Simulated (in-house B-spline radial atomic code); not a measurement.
Ionisation energies with and without relativity, with size and susceptibility from the Dirac run. Dirac energy differences include first-order Breit, QED and recoil terms. NIST's values go from ground level to ground level; the uncertainty of those that are theory runs from under 0.1 % in few-electron ions to several per cent in heavy many-electron ones. Computed with a radial B-spline atomic code at the basis-set limit: non-relativistic Hartree-Fock and Dirac-Hartree-Fock, averages of the configuration (point nuclei without relativity, finite nuclei with it).

```tsv
ion	configuration	configuration after	ionisation non-relativistic (eV)	ionisation Dirac Breit and QED (eV)	tabulated value (eV)	tabulated kind	radius at density 0.001 (bohr)	diamagnetic susceptibility (10⁻⁶ cm³/mol)
P5+	[He] 2s2 2p6	[He] 2s2 2p5	219.15	219.15	220.43	semi-empirical	1.624	-1.8646
Ge5+	[Ar] 3d9	[Ar] 3d8	116.87	116.15	115.9	semi-empirical	2.157	-7.2772
As5+	[Ar] 3d10	[Ar] 3d9	120.07	119.29	121.19	measured	2.132	-7.2196
Ru5+	[Kr] 4d3	[Kr] 4d2	75.23	74.48	76	tabulated theory	2.815	-15.545
Ir5+	[Xe] 4f14 5d4	[Xe] 4f14 5d3	72.89	71.26	72	tabulated theory	2.978	-23.436
Bi5+	[Xe] 4f14 5d10	[Xe] 4f14 5d9	90.10	88.05	88.4	semi-empirical	2.819	-24.541
Es5+	[Rn] 5f8	[Rn] 5f7	85.49	74.17	71	tabulated theory	3.073	-33.087
Bh5+	[Rn] 5f14 6d2	[Rn] 5f14 6d1	61.98	59.38	62.1	semi-empirical	3.192	-33.466
```

Time and hardware: 32 timed runs behind this took 0.02 to 1.9 s of wall time each (median 0.45 s), on one thread (processor not recorded).
